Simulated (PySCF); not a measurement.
The numbers are results of PySCF 2.14.0 with PBE-D3(BJ)/def2-TZVP // B3LYP-D3(BJ)/def2-SVP, not measurements. Gas-phase values, no solvent. One relaxed conformer stands for a flexible species; it need not be the lowest. Delta-SCF ions had no search for a lower state. Excitations are Tamm–Dancoff values on a coarser integration grid. The basis has no diffuse functions, so Rydberg states are missing or too high.

Reference species (SMILES): `CCC[C@@H]([SiH3])C(F)(F)F` (C–C–C–C torsion 176°, C–C–C–Si torsion 59°) (neutral, multiplicity 1).

```yaml
T1 excitation (TDA): 7.14 eV
vertical ionisation energy (Delta-SCF): 10.30 eV
```

Changed species: `CC[C@@H](C[SiH3])C(F)(F)F` (C–C–C–C torsion 173°, C–C–C–Si torsion -63°).

Problem. Predict the effect on the T1 excitation (TDA) and vertical ionisation energy (Delta-SCF).

Solution. the T1 excitation (TDA) stays essentially unchanged; the vertical ionisation energy (Delta-SCF) decreases by 0.08 eV, to 10.22 eV.
